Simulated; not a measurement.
Reactions of FGeH5O2Si, SMILES `[OH][GeH2][SiH](O)F`.

Computed with an electronic-structure code on PBE0-D4/def2-TZVP structures; ΔE is electronic, products minus reactants. CCSD(T)/CBS is the MP2 limit (def2-TZVPP, def2-QZVPP) plus CCSD(T) − MP2 in def2-TZVPP, frozen cores. This one scheme is used for every species. Functionals use def2-TZVPP. def2 core potentials past Kr. For Ge, I outer-core shells are correlated without core-valence functions, which leaves a few kJ/mol of doubt a bond. Scalar relativity is left out up to krypton. One conformer a species, not always the lowest.

```csv
reaction,CCSD(T)/CBS(def2) (kcal/mol)
`[OH][GeH2][SiH](O)F` + `N[SiH3]` → `O[SiH](F)N[SiH3]` + `[OH][GeH3]`,-20.9
`[OH][GeH2][SiH](O)F` + `C=C` → `C=C[SiH](O)[GeH2][OH]` + H–F,31.6
`[OH][GeH2][SiH](O)F` + CH₃OH → `CO[SiH](O)[GeH2][OH]` + H–F,?
`[OH][GeH2][SiH](O)F` + `C1=CN1` → `[OH][GeH2][C]1=CN1` + `O[SiH2]F`,?
`[OH][GeH2][SiH](O)F` + HI → `O[SiH](F)I` + `[OH][GeH3]`,-21.8
`[OH][GeH2][SiH](O)F` + `C[SiH](O)O` → `C[SiH](O)[O][GeH2][OH]` + `O[SiH2]F`,-16.0
`[OH][GeH2][SiH](O)F` → `[OH][GeH]` + `O[SiH2]F`,23.1
`[OH][GeH2][SiH](O)F` + `O[SiH2]F` → `O[SiH](F)O[SiH2]F` + `[OH][GeH3]`,-33.2
`[OH][GeH2][SiH](O)F` + `N[SiH](O)Cl` → `O[Si@H](F)N[Si@H](O)Cl` + `[OH][GeH3]`,?
`[OH][GeH2][SiH](O)F` + H–F → `[OH][GeH2][F]` + `O[SiH2]F`,-17.7
```

Q: Fill in the missing values. (Best estimate.)

A: Computed: `[OH][GeH2][SiH](O)F` + CH₃OH → `CO[SiH](O)[GeH2][OH]` + H–F: +6.4 kcal/mol; `[OH][GeH2][SiH](O)F` + `C1=CN1` → `[OH][GeH2][C]1=CN1` + `O[SiH2]F`: -5.4 kcal/mol; `[OH][GeH2][SiH](O)F` + `N[SiH](O)Cl` → `O[Si@H](F)N[Si@H](O)Cl` + `[OH][GeH3]`: -21.5 kcal/mol.

Largest T1 diagnostic: 0.016, for `[OH][GeH]`.

Wall-clock times of runs on species here (2 to 14 atoms): PBE0-D4/def2-TZVPP single point (21 runs), 0.15 to 6.5 s each on 2 to 4 threads, plus one NVIDIA H100 GPU for 4 of the runs; PBE0-D4/def2-TZVP vibrational analysis (15 runs), 1.2 s to 2.5 min each on 2 to 4 threads. They ran on various AMD EPYC, Arm Neoverse and Intel Xeon processors (where recorded). Some hosts and some GPUs were shared, so the times are rough. The program was a development build.
